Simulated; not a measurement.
Results of a calculation; reference values are marked as such.
Yb39+, configuration [Ar] 3d10 4s2 4p1. Code: a radial shooting solver on a logarithmic mesh with Libxc functionals. Model: Dirac Kohn-Sham, LDA (Slater exchange, Perdew-Zunger correlation), spin-unpolarised, spherical densities, finite nucleus; open shells fill j = l - 1/2 first; Fermi nuclear charge, rms radius 5.3108 fm.

Normalised radial functions P(r) = r R(r) (large component), r in bohr:

r           3d3/2   3d5/2
0.0008095  0.0000  0.0000
0.00116    0.0001  0.0000
0.001663   0.0002  0.0001
0.002384   0.0005  0.0002
0.003417   0.0012  0.0006
0.004897   0.0029  0.0018
0.007019   0.0072  0.0050
0.01006    0.0178  0.0135
0.01442    0.0438  0.0355
0.02067    0.1050  0.0897
0.02963    0.2404  0.2138
0.0428     0.5213  0.4787
0.06135    1.0005  0.9425
0.08794    1.6575  1.5956
0.126      2.2413  2.2005
0.1807     2.2986  2.3010
0.259      1.6197  1.6553
0.3712     0.6791  0.7106
0.532      0.1363  0.1468
0.7625     0.0094  0.0106
1.093      0.0001  0.0002

3d3/2: eigenvalue -3227.8 eV, 0 radial nodes, <r> = 0.189 bohr, 90 % of the charge inside 0.292 bohr. 3d5/2: eigenvalue -3176.5 eV, 0 radial nodes, <r> = 0.193 bohr, 90 % of the charge inside 0.297 bohr.

Time and hardware: the run behind this took 0.1 s (wall time) on one thread (processor not recorded).
